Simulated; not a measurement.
Results of a calculation; reference values are marked as such.
The uranium ion U19+, configuration [Xe] 4f14 5d5 (the NIST ground configuration).

Level of theory: Dirac Kohn-Sham, relativistic LDA (MacDonald-Vosko exchange, VWN5 correlation), spin-unpolarised, spherical densities, finite nucleus; open shells fill j = l - 1/2 first; Fermi nuclear charge, rms radius 5.8571 fm (a radial shooting solver on a logarithmic mesh with Libxc functionals).

Energy parts (eV):
total: -758179.67
kinetic: 923249.58
electron-nucleus: -1924725.80
Hartree: 253656.28
exchange-correlation: -10359.73

Orbitals (lengths in bohr, moments of r in powers of bohr; <r^-3> diverges for s and p1/2; r(90%) holds 90 % of the orbital's charge):
| orbital | occ. | eigenvalue (eV) | r(90%) | <r> | <r^-3> | <r^4> |
|---|---|---|---|---|---|---|
| 1s1/2 | 2 | -115141.4 | 0.0254 | 0.01373 | - | 2.001e-07 |
| 2s1/2 | 2 | -21851.98 | 0.0899 | 0.05682 | - | 0.00002711 |
| 2p1/2 | 2 | -21116.67 | 0.0778 | 0.04600 | - | 0.00001547 |
| 2p3/2 | 4 | -17349.79 | 0.0913 | 0.05616 | 34960 | 0.00002903 |
| 3s1/2 | 2 | -5814.248 | 0.218 | 0.1478 | - | 0.0009605 |
| 3p1/2 | 2 | -5474.199 | 0.210 | 0.1387 | - | 0.0008121 |
| 3p3/2 | 4 | -4604.387 | 0.235 | 0.1570 | 8683 | 0.001284 |
| 3d3/2 | 4 | -4057.000 | 0.210 | 0.1352 | 1551 | 0.0008099 |
| 3d5/2 | 6 | -3879.144 | 0.217 | 0.1406 | 1195 | 0.0009240 |
| 4s1/2 | 2 | -1767.442 | 0.459 | 0.3206 | - | 0.01932 |
| 4p1/2 | 2 | -1612.888 | 0.462 | 0.3185 | - | 0.01958 |
| 4p3/2 | 4 | -1384.326 | 0.512 | 0.3545 | 2307 | 0.02963 |
| 4d3/2 | 4 | -1135.237 | 0.519 | 0.3504 | 387.6 | 0.03073 |
| 4d5/2 | 6 | -1092.719 | 0.534 | 0.3611 | 290.9 | 0.03443 |
| 4f5/2 | 6 | -763.8417 | 0.538 | 0.3481 | 72.48 | 0.03521 |
| 4f7/2 | 8 | -752.5960 | 0.546 | 0.3533 | 67.89 | 0.03715 |
| 5s1/2 | 2 | -674.3912 | 0.912 | 0.6501 | - | 0.3058 |
| 5p1/2 | 2 | -611.9499 | 0.946 | 0.6699 | - | 0.3508 |
| 5p3/2 | 4 | -551.5066 | 1.03 | 0.7339 | 621.0 | 0.5003 |
| 5d3/2 | 4 | -455.4325 | 1.12 | 0.7860 | 94.80 | 0.6806 |
| 5d5/2 | 1 | -445.0909 | 1.14 | 0.8043 | 71.61 | 0.7436 |

The highest occupied level is 5d5/2 at -445.09 eV. Summed over all electrons, <r^2> = 12.84 bohr^2, which gives a Langevin (diamagnetic) susceptibility term of -10.2 x 10^-6 cm^3/mol. For comparison, the ionisation energy in NIST's Atomic Spectra Database is 458 eV (theoretical). In exact Kohn-Sham theory the highest level is minus the ionisation energy; the functional's error, spin-orbit coupling or QED terms that a run lacks, the filling of open shells and the uncertainty of a tabulated value can all part the two. The electron density at the nucleus is 6.025e+06 e/bohr^3. The density falls to 0.001 e/bohr^3 at r = 1.80 bohr.

Beside tabulated values, note that spin-unpolarised runs miss the spin-polarisation part of the exchange energy of open shells.

Run time: the run behind this needed 0.16 s of wall time on one thread (processor not recorded).
